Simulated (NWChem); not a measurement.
# C2H5AuS; SMILES of its parts C=C.[SH][Au]

```xyz
9

Au    -0.0029    -0.0465     0.0000
S     -0.0543     2.2313     0.0000
H      1.2862     2.4159     0.0000
C     -0.0118    -2.1177    -0.6925
C     -0.0118    -2.1177     0.6925
H      0.9156    -2.2617    -1.2559
H     -0.9402    -2.2520    -1.2563
H     -0.9402    -2.2520     1.2563
H      0.9156    -2.2617     1.2559
```
Atoms are numbered in this order, from 1.

Computed with NWChem. Coordinates come from a PBE0/def2-SVP optimisation. Not confirmed as a minimum by frequencies. def2 effective core potentials on Au; no spin-orbit coupling. Level SCAN/def2-SVP: energy and gradient on several grids; changes count from the extra-fine grid, which is no exact limit either.

```json
[
 {"grid": "xcoarse", "size of the energy change (μHa)": "30000", "largest change of a gradient component (μHa/bohr)": "10000", "time, medium = 1 (rough)": "about 1"},
 {"grid": "coarse", "size of the energy change (μHa)": "3000", "largest change of a gradient component (μHa/bohr)": "3000", "time, medium = 1 (rough)": "about 1"},
 {"grid": "medium", "size of the energy change (μHa)": "1000", "largest change of a gradient component (μHa/bohr)": "1000", "time, medium = 1 (rough)": "about 1"},
 {"grid": "fine", "size of the energy change (μHa)": "2000", "largest change of a gradient component (μHa/bohr)": "300", "time, medium = 1 (rough)": "about 1"},
 {"grid": "xfine", "size of the energy change (μHa)": "< 10", "largest change of a gradient component (μHa/bohr)": "< 30", "time, medium = 1 (rough)": "2"}
]
```
